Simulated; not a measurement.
C10H20CrN2O4, that is trans-[Cr(NH3)2(acac)2]+ with one electron more. Total charge 0; triplet. Geometry PBE-D4/def2-SVP, that of the charge +1 quartet; atoms count from 1.

Cartesian coordinates in Å:
```
Cr 0.000 -0.001 0.001
N -1.195 1.333 -1.085
H -1.967 0.865 -1.583
H -0.631 1.833 -1.788
H -1.611 2.036 -0.457
N 1.195 -1.335 1.087
H 1.970 -0.867 1.582
H 1.608 -2.041 0.461
H 0.631 -1.830 1.793
O -0.017 1.208 1.527
C 0.926 1.998 1.922
C 0.669 2.708 3.223
C 2.125 2.217 1.207
C 2.390 1.681 -0.073
C 3.635 2.067 -0.823
O 1.607 0.857 -0.687
H 1.494 3.383 3.512
H -0.273 3.290 3.146
H 0.504 1.961 4.027
H 2.861 2.909 1.637
H 4.267 2.780 -0.264
H 3.354 2.513 -1.800
H 4.224 1.156 -1.058
O 0.018 -1.209 -1.525
C -0.926 -1.997 -1.922
C -0.667 -2.708 -3.222
C -2.127 -2.214 -1.210
C -2.390 -1.680 0.072
C -3.636 -2.066 0.821
O -1.607 -0.859 0.688
H -1.503 -3.363 -3.524
H -0.474 -1.962 -4.021
H 0.259 -3.313 -3.133
H -2.864 -2.903 -1.641
H -4.272 -2.772 0.257
H -4.221 -1.154 1.063
H -3.356 -2.520 1.794
```

Single mean-field runs in def2-TZVP are fitted with def2-universal-jkfit. The charge 0 triplet is spin-contaminated (final ⟨S²⟩ up to 2.54, 2.00 for a pure state).

**Question.** Estimate the Mulliken populations of the heavy atoms from the PBE0/def2-TZVP orbitals of the program.

**Answer.** 
| atom | charge (e) | spin (α − β) | d electrons |
| --- | --- | --- | --- |
| Cr1 | 0.48 | 2.78 | 4.53 |
| N2 | -0.58 | -0.05 | – |
| N6 | -0.58 | -0.05 | – |
| O10 | -0.42 | -0.03 | – |
| C11 | 0.35 | -0.18 | – |
| C12 | -0.37 | 0.02 | – |
| C13 | -0.46 | 0.10 | – |
| C14 | 0.35 | -0.18 | – |
| C15 | -0.37 | 0.02 | – |
| O16 | -0.42 | -0.03 | – |
| O24 | -0.42 | -0.03 | – |
| C25 | 0.35 | -0.18 | – |
| C26 | -0.37 | 0.02 | – |
| C27 | -0.46 | 0.10 | – |
| C28 | 0.35 | -0.18 | – |
| C29 | -0.37 | 0.02 | – |
| O30 | -0.42 | -0.03 | – |
Mulliken values depend strongly on the basis.

**Question.** Where does the spin sit?

**Answer.** Summed by element: Cr 2.78, N -0.10, H -0.07, O -0.13, C -0.47, of 2 unpaired in all. Largest on single atoms: Cr1 2.78, C25 -0.18, C28 -0.18.

**Question.** And the Mayer bond orders between heavy atoms (over 0.3)?

**Answer.** Cr1–N2 0.43 (2.09 Å); Cr1–N6 0.43 (2.09 Å); Cr1–O10 0.66 (1.95 Å); Cr1–O16 0.66 (1.95 Å); Cr1–O24 0.66 (1.95 Å); Cr1–O30 0.66 (1.95 Å); O10–C11 1.30 (1.29 Å); C11–C12 0.99 (1.50 Å); C11–C13 1.36 (1.41 Å); C13–C14 1.36 (1.41 Å); C14–C15 0.99 (1.50 Å); C14–O16 1.30 (1.29 Å); O24–C25 1.30 (1.29 Å); C25–C26 0.99 (1.50 Å); C25–C27 1.36 (1.41 Å); C27–C28 1.36 (1.41 Å); C28–C29 0.99 (1.50 Å); C28–O30 1.30 (1.29 Å).
